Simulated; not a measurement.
Someone meant to run PBE0/STO-3G on C₇H₇ (SMILES [CH2]c1ccccc1), doublet, geometry from GFN2-xTB.

Here is a job for the program.
Input:
```yaml
crystal:
  periodic: [false, false, false]
  atoms:
    - {symbol: C, position_ang: [2.36069093, -0.21824476, 0.05084697]}
    - {symbol: C, position_ang: [0.98821196, -0.09135973, 0.02128512]}
    - {symbol: C, position_ang: [0.36211980, 1.18191722, -0.09473152]}
    - {symbol: C, position_ang: [-1.00389933, 1.29830754, -0.12331928]}
    - {symbol: C, position_ang: [-1.81299592, 0.16761062, -0.03905016]}
    - {symbol: C, position_ang: [-1.22914590, -1.09186356, 0.07522167]}
    - {symbol: C, position_ang: [0.13502389, -1.22787791, 0.10543951]}
    - {symbol: H, position_ang: [3.00174025, 0.64238924, -0.01294849]}
    - {symbol: H, position_ang: [2.82985766, -1.18151771, 0.13855539]}
    - {symbol: H, position_ang: [0.98887353, 2.05936443, -0.16014177]}
    - {symbol: H, position_ang: [-1.46011120, 2.27413088, -0.21190846]}
    - {symbol: H, position_ang: [-2.88758400, 0.26695578, -0.06219573]}
    - {symbol: H, position_ang: [-1.85980917, -1.96720581, 0.14040063]}
    - {symbol: H, position_ang: [0.58700044, -2.20505324, 0.19408455]}
basis:
  gaussian:
    orbitals: STO-3G
hamiltonian:
  xc: pbe0
magnetization: {spin_polarized: true, initial_magnetization: 1}
accuracy: tight
```

What the program printed (banner, timings and long lists left out):

```
Error: YAML parse error: error: line 24 column 1: unknown variant `tight`, expected one of low, medium, high
  --> <input>:24:1
   |
22 |   xc: pbe0
23 | magnetization: {spin_polarized: true, initial_magnetization: 1}
24 | accuracy: tight
   | ^ unknown variant `tight`, expected one of low, medium, high
```

Q: Diagnose this run.

A: accuracy has a value that isn't offered. The program stops before any SCF cycle: `Error: YAML parse error: error: line 24 column 1: unknown variant 'tight', expected one of low, medium, high`. Mend: low, medium or high.
```diff
 magnetization: {spin_polarized: true, initial_magnetization: 1}
-accuracy: tight
```
The mended run converges to -267.30577 Eh.
